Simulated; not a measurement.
Program: an electronic-structure code.

Input file:

```yaml
crystal:
  periodic: [false, false, false]
  atoms:
    - { symbol: Al, position_ang: [0.031155, 0.505777, 0.677697] }
    - { symbol: "N", position_ang: [0.096907, -0.664285, 2.017165] }
    - { symbol: H, position_ang: [-0.722387, -0.973867, 2.529598] }
    - { symbol: H, position_ang: [0.814728, -1.380402, 2.057697] }
    - { symbol: Cl, position_ang: [1.806978, 0.870583, -0.435711] }
    - { symbol: Cl, position_ang: [-1.755447, 0.269554, -0.793106] }
    - { symbol: O, position_ang: [-0.80213, 2.107235, 1.117894] }
    - { symbol: Al, position_ang: [-2.32396, 2.389345, 0.033656] }
    - { symbol: H, position_ang: [-3.654185, 2.240966, 0.884395] }
    - { symbol: H, position_ang: [-2.039386, 3.489179, -1.071294] }
    - { symbol: H, position_ang: [-0.352673, 2.784013, 1.638207] }
basis:
  gaussian: { orbitals: cc-pVDZ }
hamiltonian:
  xc: pbe0
  dispersion: d4
neb:
  order_check: false
  images: 5
  f_tol: 0.03
  max_iterations: 3
  final_atoms:
    - { symbol: Al, position: [-0.49419582, 0.34552575, 0.23583563] }
    - { symbol: "N", position: [0.18832616, 0.02841443, 2.12331539] }
    - { symbol: H, position: [-0.25905543, -0.78071927, 2.55953176] }
    - { symbol: H, position: [1.19887086, -0.1245031, 2.14470948] }
    - { symbol: Cl, position: [1.35882967, 0.44273526, -0.84918161] }
    - { symbol: Cl, position: [-1.63584235, -1.44823413, -0.07990396] }
    - { symbol: O, position: [-1.35376055, 1.82155424, 0.48779859] }
    - { symbol: Al, position: [-2.33758101, 3.11620305, -0.07309828] }
    - { symbol: H, position: [-2.85846158, 3.13535594, -1.57636447] }
    - { symbol: H, position: [-2.68895444, 4.25218392, 0.98715208] }
    - { symbol: H, position: [-0.0185755, 0.84958192, 2.69640339] }
  initial_path: idpp
```

Run as:

```bash
$ dft run input.yaml --threads 4 --pin off --max-ram 5120MiB --backend cpu --events-out ev --progress --plain --runs-dir out
```

**Question.** What does the program answer?

**Answer.** The program refused the input.

```
Error: 11 input errors — fix all and re-run
  1. invalid value for `neb.final_atoms`: atom 0 takes position alone, and under basis.gaussian position_ang alone
  2. invalid value for `neb.final_atoms`: atom 1 takes position alone, and under basis.gaussian position_ang alone
  3. invalid value for `neb.final_atoms`: atom 2 takes position alone, and under basis.gaussian position_ang alone
  4. invalid value for `neb.final_atoms`: atom 3 takes position alone, and under basis.gaussian position_ang alone
  5. invalid value for `neb.final_atoms`: atom 4 takes position alone, and under basis.gaussian position_ang alone
  6. invalid value for `neb.final_atoms`: atom 5 takes position alone, and under basis.gaussian position_ang alone
  7. invalid value for `neb.final_atoms`: atom 6 takes position alone, and under basis.gaussian position_ang alone
  8. invalid value for `neb.final_atoms`: atom 7 takes position alone, and under basis.gaussian position_ang alone
  9. invalid value for `neb.final_atoms`: atom 8 takes position alone, and under basis.gaussian position_ang alone
 10. invalid value for `neb.final_atoms`: atom 9 takes position alone, and under basis.gaussian position_ang alone
 11. invalid value for `neb.final_atoms`: atom 10 takes position alone, and under basis.gaussian position_ang alone
```

The PBE0-D4/cc-pVDZ path search behind this (11 atoms in its input) lasted 0.03 s of wall time on 4 threads of Arm Neoverse V1. The host was shared, so the time is rough. The program was a development build.
